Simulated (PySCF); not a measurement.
From one molecule to another.

First species: C7H13N3.
Geometry (GFN2-xTB, Å), atoms numbered from 1 in this order:
```xyz
23
C7H13N3 angstrom
C      2.0662   -0.9284   -0.6790
N      1.5731    0.3681   -0.3087
C      2.3244    1.5052   -0.2763
N      1.6067    2.5254    0.0722
N      0.3575    2.0843    0.2765
C      0.3196    0.8000    0.0512
C     -0.9214   -0.0269    0.2112
C     -0.8129   -0.8656    1.4924
C     -1.1558   -0.9361   -1.0014
C     -2.1059    0.9361    0.3462
H      3.1554   -0.9076   -0.6486
H      1.7510   -1.1895   -1.6918
H      1.7124   -1.6909    0.0145
H      3.3690    1.5290   -0.5108
H     -0.6974   -0.2147    2.3557
H     -1.7176   -1.4553    1.6210
H      0.0349   -1.5468    1.4605
H     -1.0577   -0.3713   -1.9263
H     -0.4641   -1.7737   -1.0245
H     -2.1649   -1.3398   -0.9570
H     -2.2295    1.5118   -0.5667
H     -3.0197    0.3797    0.5416
H     -1.9281    1.6339    1.1581
```

Second species: 2-ethylbutyryl chloride, C₆H₁₁ClO.
SMILES: `CCC(CC)C(=O)Cl`

Levels: PBE0/pcSseg-1 for dipole moment, HOMO energy, LUMO energy and HOMO–LUMO gap; GFN2-xTB for rotational constant A and rotational constant C. Geometries: GFN2-xTB. Each species is one conformer at its optimised geometry, gas phase, non-relativistic unless stated. Electronic properties by PySCF.

Dipoles, sizes and rotational constants follow the conformer. The torsions of the flexible species, by atom-mapped SMILES:
- `[CH3:1][n:2]1[cH:3][n:4][n:5][c:6]1[C:7]([CH3:8])([CH3:9])[CH3:10]`: N5–C6–C7–C8 -105°
- `[CH3:1][CH2:2][CH:3]([CH2:4][CH3:5])[C:6](=[O:7])[Cl:8]`: C1–C2–C3–C4 -174°, C2–C3–C4–C5 174°, C2–C3–C6–O7 61°

Values for the first species:

```
Dipole moment         : 5.87 D
HOMO energy           : -6.92 eV
LUMO energy           : 0.49 eV
HOMO–LUMO gap         : 7.41 eV
Rotational constant A : 2.062 GHz
Rotational constant C : 0.923 GHz
```

Q: Estimate the same properties for the second species, and the change in each.

A: 
```json
{"property": "dipole moment", "first": "5.87 D", "second": "3.04 D", "second less first": "-2.83 D"}
{"property": "HOMO energy", "first": "-6.92 eV", "second": "-8.41 eV", "second less first": "-1.49 eV"}
{"property": "LUMO energy", "first": "0.49 eV", "second": "-1.03 eV", "second less first": "-1.52 eV"}
{"property": "HOMO–LUMO gap", "first": "7.41 eV", "second": "7.38 eV", "second less first": "-0.03 eV"}
{"property": "rotational constant A", "first": "2.062 GHz", "second": "1.575 GHz", "second less first": "-0.487 GHz"}
{"property": "rotational constant C", "first": "0.923 GHz", "second": "1.012 GHz", "second less first": "+0.089 GHz"}
```

On the first: In atomic units the dipole is 2.31 e·bohr (1 au = 2.5417 D).

On the second: The dipole matches unit charges of opposite sign 0.63 Å apart (1 e·Å = 4.8032 D).

Run times: of two timed runs behind this (PBE0/pcSseg-1 NMR shielding; inputs of 19 to 23 atoms), the shorter needed 32 s of wall time and the longer 58 s, on one thread of Arm Neoverse V1 or Arm Neoverse V2. The hosts were shared, so the times are rough.
